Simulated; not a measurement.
The numbers below are computed, except where a source is named.
Task: All-electron atom: Pa in [Rn] 5f2 6d1 7s2. Code: a radial shooting solver on a logarithmic mesh with Libxc functionals. Model: scalar-relativistic Kohn-Sham, PBE, spin-unpolarised, spherical densities, finite nucleus; Fermi nuclear charge, rms radius 5.6995 fm. Some entries of the table are withheld. Estimate them.

orbital,occ.,eigenvalue (Ry),<r> (bohr)
1s,2,-8297.153,0.01388
2s,2,-1545.061,0.05827
2p,6,-1289.283,0.05412
3s,2,-388.6125,0.1503
3p,6,-317.3595,0.1543
3d,10,-254.2720,0.1403
4s,2,-98.27101,0.3260
4p,6,-74.97018,0.3506
4d,10,-51.08946,0.3642
4f,14,-25.64666,0.3622
5s,2,-21.62510,0.6823
5p,6,-14.47585,(1)
5d,10,-6.84523,(2)
6s,2,(3),1.510
6p,6,-1.64714,1.864
7s,2,-0.30546,4.140
6d,1,-0.17430,(4)
5f,2,(5),1.614

Result: 
(1) 5p <r> (bohr): 0.7680
(2) 5d <r> (bohr): 0.9066
(3) 6s eigenvalue (Ry): -3.35119
(4) 6d <r> (bohr): 3.337
(5) 5f eigenvalue (Ry): -0.17360

Timing: the calculation behind this took 0.14 s (wall time) on one thread (processor not recorded).
